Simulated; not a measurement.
The structure below was handed to an optimiser as a first guess. C2H8AlN (intended: SMILES NC[CH2][AlH2]), every atom displaced at random, sigma 0.10 A.

```xyz
12

N     -2.0190     0.8003    -0.0524
C     -0.7372     0.1763     0.5067
C      0.2274     0.0058    -0.6990
Al     2.1060    -0.7787     0.1234
H     -2.5765     0.0717    -0.7534
H     -1.7169     1.4550    -0.5006
H     -0.2377     0.9981     1.4412
H     -0.7999    -0.7720     1.3543
H     -0.2050    -0.8201    -1.1666
H      0.5835     0.7830    -0.9177
H      2.4099    -2.1227    -0.4378
H      2.9654     0.2032     1.1021
```
Charge 0, spin multiplicity 1.

Calculation: PBE0/def2-TZVP, restricted as run.

After 28 energy evaluations the energy has fallen by 110.5 kcal/mol and the intended bonds are there. Against the start: Newly counted as bonds: C2–H7 (1.34 → 1.10 Å). The end point (Cs): minimum.

Final geometry:
```xyz
12

N     -1.9804     0.8274     0.0662
C     -0.6777     0.3844     0.5427
C      0.2707    -0.2088    -0.4986
Al     2.0331    -0.8128     0.1199
H     -2.4728     0.0545    -0.3672
H     -1.8658     1.5304    -0.6551
H     -0.2026     1.2410     1.0327
H     -0.8545    -0.3434     1.3417
H     -0.2093    -1.0635    -0.9989
H      0.4418     0.5185    -1.3068
H      3.0558    -1.4423    -0.9234
H      2.4617    -0.6857     1.6469
```

Another start of this set ends 11.8 kcal/mol lower at this level (AlH4N + C2H4, closest contact C···Al 2.62 Å; Cs). Bonds are judged by distance (1.2 times the sum of covalent radii, 1.32 for bridging hydrogen, 1.5 where pieces are held stiffly; atoms across a flat four-ring of two O, N, S or halogen bridges, and doubly bridged s-block atoms, are not joined).
